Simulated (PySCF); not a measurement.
Job file and geometry (Å, from PBE0-D3(BJ)/def2-SVP) of an NMR shielding run on (MeGaAsH)3 ring, PySCF, GIAO PBE0/pcSseg-1 Ga:pcSseg-2 NMR shielding, non-relativistic, gas phase; density fitting, a coarse starting grid and PySCF grid level 2 are the driver's defaults:

```
$ OMP_NUM_THREADS=2 python probes_run.py task.json out

{"job": {"kind": "nmr", "xc": "PBE0", "basis": {"default": "pcSseg-1", "Ga": "pcSseg-2"}}, "charge": 0, "multiplicity": 1}
Ga    -1.460592    -0.622188     0.649441
C     -3.316727    -0.698951    -0.010284
As     0.269804    -1.771802    -0.613948
Ga     1.075641     0.397592    -1.337330
C      0.616275     1.061284    -3.134965
As     2.412985     1.770295     0.156254
Ga     1.335783     0.466671     1.883585
C      2.336013    -1.109933     2.529421
As    -0.937582     0.601248     2.687889
H     -4.009825    -0.171021     0.659502
H     -3.633767    -1.749856    -0.099436
H     -3.366585    -0.247937    -1.013823
H     -0.625289    -1.975047    -1.834593
H     -0.377756     1.535866    -3.084769
H      0.560025     0.233894    -3.857453
H      1.339848     1.811377    -3.484160
H      1.334029     2.846123     0.022554
H      3.109394    -1.421496     1.812412
H      2.831296    -0.856011     3.481541
H      1.660930    -1.958008     2.718352
H     -1.340658     1.873869     1.940229
```

Question: What does the program print?

Answer: 
```
coarse grid: 89448 points
cycle   1  E = -12601.2675715917  dE = -3.500e+00  |g| = 2.255e+00  |ddm| = 4.733e+00
cycle   2  E = -12600.9715023821  dE =  2.961e-01  |g| = 2.758e+00  |ddm| = 1.662e+00
cycle   3  E = -12601.5540414154  dE = -5.825e-01  |g| = 3.991e-01  |ddm| = 1.144e+00
cycle   4  E = -12601.5680891273  dE = -1.405e-02  |g| = 1.077e-01  |ddm| = 3.332e-01
cycle   5  E = -12601.5700992878  dE = -2.010e-03  |g| = 2.897e-02  |ddm| = 1.478e-01
cycle   6  E = -12601.5703897295  dE = -2.904e-04  |g| = 4.028e-03  |ddm| = 4.228e-02
cycle   7  E = -12601.5703923321  dE = -2.603e-06  |g| = 1.942e-03  |ddm| = 5.913e-03
final grid: 177184 points
cycle   8  E = -12601.5703810070  dE =  6.211e-07  |g| = 2.658e-03  |ddm| = 6.298e-03
cycle   9  E = -12601.5703791466  dE =  1.860e-06  |g| = 3.924e-03  |ddm| = 7.353e-03
cycle  10  E = -12601.5703827594  dE = -3.613e-06  |g| = 4.260e-04  |ddm| = 4.274e-03
cycle  11  E = -12601.5703827763  dE = -1.695e-08  |g| = 4.064e-05  |ddm| = 2.263e-04
cycle  12  E = -12601.5703827766  dE = -3.038e-10  |g| = 1.437e-05  |ddm| = 5.669e-05
converged SCF energy = -12601.5703827766

GIAO shielding tensors (ppm)
atom      isotropic    diamagn.    paramagn.     s11        s22        s33       span
  0 Ga     953.967    2646.883   -1692.916    646.390    845.193   1370.318    723.927
  1 C      172.352     252.052     -79.700    150.539    175.603    190.915     40.376
  2 As    1572.215    2881.798   -1309.583   1024.809   1809.834   1882.003    857.194
  3 Ga     951.829    2646.858   -1695.029    653.486    848.190   1353.811    700.325
  4 C      171.405     251.976     -80.571    150.256    173.479    190.478     40.222
  5 As    1751.096    2881.498   -1130.403   1575.505   1780.548   1897.234    321.729
  6 Ga    1009.552    2645.729   -1636.178    848.659    868.278   1311.718    463.059
  7 C      174.310     251.516     -77.206    152.917    182.366    187.648     34.730
  8 As    1751.919    2881.499   -1129.580   1638.401   1759.770   1857.587    219.186
  9 H       30.194      28.733       1.461     24.130     28.620     37.830     13.700
 10 H       30.437      28.455       1.983     25.544     27.901     37.867     12.323
 11 H       30.763      31.890      -1.127     25.469     29.526     37.293     11.824
 12 H       27.524      33.016      -5.492     22.031     22.813     37.730     15.699
 13 H       31.016      31.944      -0.927     26.519     29.060     37.469     10.951
 14 H       30.286      29.519       0.767     24.924     28.599     37.333     12.409
 15 H       30.180      28.046       2.134     24.098     28.399     38.042     13.944
 16 H       29.349      32.097      -2.748     23.013     24.764     40.270     17.257
 17 H       30.337      30.822      -0.486     25.835     28.879     36.295     10.460
 18 H       30.799      26.432       4.367     26.071     26.493     39.832     13.761
 19 H       30.457      31.489      -1.032     25.915     29.564     35.892      9.977
 20 H       29.537      32.258      -2.721     23.028     25.103     40.480     17.452
```

Question: Turn these shieldings into chemical shifts. Shifts are taken against calculated references (same method and geometry level): $^{71}$Ga (σ = 1817.03 ppm) vs [Ga(H2O)6]3+; $^{13}$C (σ = 184.41 ppm), $^{1}$H (σ = 31.27 ppm) against TMS; $^{75}$As (σ = 1910.42 ppm) against AsH3.

Answer: Averaging equivalent atoms: Ga 0/3/6: 845; C 1/4/7: 11.7; As 2/5/8: 219; H 12/16/20: 2.46; H 9/10/11/13/14/15/17/18/19: 0.77 ppm. 

Relativistic effects, spin–orbit coupling among them, are left out; they matter for As, Ga and for the light atoms bonded to it. The averaged Ga atoms aren't alike in the static structure (σ from 952 to 1010 ppm); the average presumes fast exchange among these sites.

Size and cost of the density-fitted run: 423 basis functions; peak memory 3.9 GiB.

Timing: the PBE0/pcSseg-1 Ga:pcSseg-2 NMR shielding run behind this (21 atoms in its input) took 2.1 min (wall time) on 2 threads of AMD EPYC 9R45. The host was shared with other jobs.
